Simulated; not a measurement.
Isolated molecules relaxed with PBE0-D4/def2-TZVP; ΔE leaves out vibrations. CCSD(T)/CBS is the MP2 limit (def2-TZVPP, def2-QZVPP) plus CCSD(T) − MP2 in def2-TZVPP, frozen cores. This one scheme is used for every species. DFT in def2-TZVPP. B3LYP here is the variant with VWN-RPA as its local correlation; programs differ in this. One conformer a species, not always the lowest.

Consider the hydrogenolysis of the Al–F bond: `[CH3][Al]([F])[N]=C=O` + H₂ → `[CH3][AlH][N]=C=O` + H–F.

```json
{"level": "PBE-D4", "ΔE (eV)": "1.72"}
{"level": "BLYP-D4", "ΔE (eV)": "1.83"}
{"level": "ωB97M-V", "ΔE (eV)": "1.78"}
{"level": "B3LYP", "ΔE (eV)": "1.78"}
{"level": "CAM-B3LYP", "ΔE (eV)": "1.80"}
{"level": "HF/def2-SVP", "ΔE (eV)": "1.68"}
{"level": "CCSD(T)/def2-SVP", "ΔE (eV)": "1.78"}
{"level": "HF/CBS(def2)", "ΔE (eV)": "1.74"}
```

Q: What does CCSD(T)/CBS give? (An estimate is asked.)

A: Computed: +1.77 eV. The listed levels differ from it by -0.05, 0.06, 0.01, 0.01, 0.03, -0.09, 0.01, -0.03 eV.

Largest T1 diagnostic among the species: 0.015.

In def2-TZVPP, CCSD(T) changes the Hartree–Fock value by +0.04 eV (the triples alone add +0.02 eV) and MP2 changes it by +0.10 eV. Leaving LDA and LC-ωPBE aside and taking each functional with its dispersion term where it has one, the values, not all of them listed here, spread over 0.16 eV, from HSE06-D4 to r2SCAN-D4. From r2SCAN to r2SCAN0 (25 % exact exchange), in def2-TZVPP and without D4, ΔE moves by −0.05 eV.

CCSD(T)/CBS has its own doubt, a few kJ/mol and more with outer-core shells, so smaller differences from it don't rank the levels.

Wall times of runs on species here (2 to 9 atoms): CCSD(T)/def2-QZVPP single point (2 runs), 0.15 to 0.75 s each on 2 threads; r2SCAN-D4/def2-TZVPP single point (4 runs), 0.2 to 2.8 s each on 2 to 4 threads; wB97M-V/def2-TZVPP single point (4 runs), 0.15 to 6.5 s each on 2 to 4 threads; PBE0-D4/def2-TZVP vibrational analysis (4 runs), 0.15 to 87 s each on 2 to 4 threads. The processor was Intel Xeon Platinum 8581C (where recorded). Some hosts were shared, so the times are rough. The program was a development build.
